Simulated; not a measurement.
Isolated molecules relaxed with PBE0-D4/def2-TZVP; ΔE leaves out vibrations. CBS: MP2 limit from def2 TZ/QZ plus the TZ coupled-cluster correction, frozen cores. DFT in def2-TZVPP. HSE06 is defined as in plane-wave codes.

Consider the redistribution: `[AlH2][SiH]([SiH3])Cl` + `FC1=CB1` → `[AlH2][SiH2]Cl` + `FC1=CB1[SiH3]`.

Question: Is it downhill or uphill in electronic energy at CCSD(T)/CBS, and by how much? (Best estimate.)

Answer: The calculation gave: Uphill: ΔE = +2.4 kcal/mol.

Question: What do these levels give: B97M-V, BHLYP-D4, ωB97M-V, HSE06, LC-ωPBE, SCS-MP2/def2-QZVPP? (An estimate is asked.)

Answer: the program gave: B97M-V 3.2, BHLYP-D4 2.7, ωB97M-V 2.3, HSE06 3.0, LC-ωPBE 2.1, SCS-MP2/def2-QZVPP 1.5 kcal/mol.

Largest T1 diagnostic among the species: 0.013.

Leaving LDA and LC-ωPBE aside and taking each functional with its dispersion term where it has one, the values, not all of them listed here, spread over 2.0 kcal/mol, from B2PLYP to PBE-D4. In def2-TZVPP, CCSD(T) changes the Hartree–Fock value by +1.1 kcal/mol (the triples alone add +0.2 kcal/mol) and MP2 changes it by +1.1 kcal/mol.

Wall-clock times of runs on species here (6 to 10 atoms): PBE-D4/def2-TZVPP single point (4 runs), 0.7 to 4.7 s each; PBE0-D4/def2-TZVP vibrational analysis (4 runs), 20 s to 4.3 min each. They ran on 2 threads of AMD EPYC 9R45 or Arm Neoverse V1. The hosts were shared with other jobs. The program was a development build.
